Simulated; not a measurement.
Correlation energies from several functionals, in hartree. Species: Er65+ [He] 2s1; Sn2+ [Kr] 4d10 5s2; Bh [Rn] 5f14 6d5 7s2. All-electron calculation, non-relativistic Kohn-Sham, LDA (Slater exchange, Perdew-Wang correlation), spin-polarised, spherical densities, point nucleus. Program: a radial shooting solver on a logarithmic mesh with Libxc functionals. Every spin shell is full or empty, so the densities are truly spherical. Functionals are evaluated on that one density, not self-consistently.

| functional | Er65+ | Sn2+ | Bh |
|---|---|---|---|
| PW92 | -0.38901 | -4.6732 | -11.543 |
| PZ | -0.38977 | -4.6717 | -11.554 |
| Wigner | -0.11987 | -2.5803 | -5.7136 |
| PBE | -0.058751 | -2.5960 | -6.9781 |
| PBEsol | -0.077997 | -2.9387 | -7.7626 |
| LYP | -0.096301 | -2.4756 | -5.9088 |
| P86 | -0.31694 | -2.9427 | -7.8090 |
| AM05 | -0.34065 | -4.3538 | -10.947 |
| OP (B88) | -0.091899 | -2.4050 | -5.8198 |
| TPSS | -0.057336 | -2.5986 | -6.9718 |
| r2SCAN | -0.063556 | -2.6117 | -7.0552 |
| Tao-Mo | -0.041703 | -2.5097 | -6.8538 |

Time and hardware: 3 timed runs behind this took 0.05 to 0.33 s of wall time each, on one thread (processor not recorded).
